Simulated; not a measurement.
`O[SiH](O)C[SiH](Cl)Cl` + `N[SiH](Cl)Cl` → `O[SiH](O)N[SiH](Cl)Cl` + `C[SiH](Cl)Cl`  (ligand exchange at the Si–C bond)

Gas-phase electronic energies from the program, PBE0-D4/def2-TZVP geometries. CBS: MP2 limit from def2 TZ/QZ plus the TZ coupled-cluster correction, frozen cores. Functionals use def2-TZVPP. Each species was taken in one conformer, which may not be the lowest.

```json
{"level": "r2SCAN-D4", "ΔE (eV)": "-0.61"}
{"level": "MP2/def2-QZVPP", "ΔE (eV)": "-0.63"}
{"level": "HF/CBS(def2)", "ΔE (eV)": "-0.78"}
{"level": "MP2/CBS(def2)", "ΔE (eV)": "-0.62"}
```

Q: What does CCSD(T)/CBS give? (Estimate.)

A: The calculation gave: -0.62 eV. The listed levels differ from it by 0.01, -0.01, -0.16, 0.00 eV.

Largest T1 diagnostic among the species: 0.010.

From PBE to PBE0 (25 % exact exchange), in def2-TZVPP and without D4, ΔE moves by −0.04 eV. In def2-TZVPP, CCSD(T) changes the Hartree–Fock value by +0.14 eV (the triples alone add +0.02 eV) and MP2 changes it by +0.14 eV.

CCSD(T)/CBS has its own doubt, a few kJ/mol and more with outer-core shells, so smaller differences from it don't rank the levels.

Wall times of runs on species here: PBE0-D4/def2-TZVP vibrational analysis (2 runs), 90 s to 1.9 min each. They ran on 2 threads of AMD EPYC 7R13 (where recorded). Some shared hosts; development build.
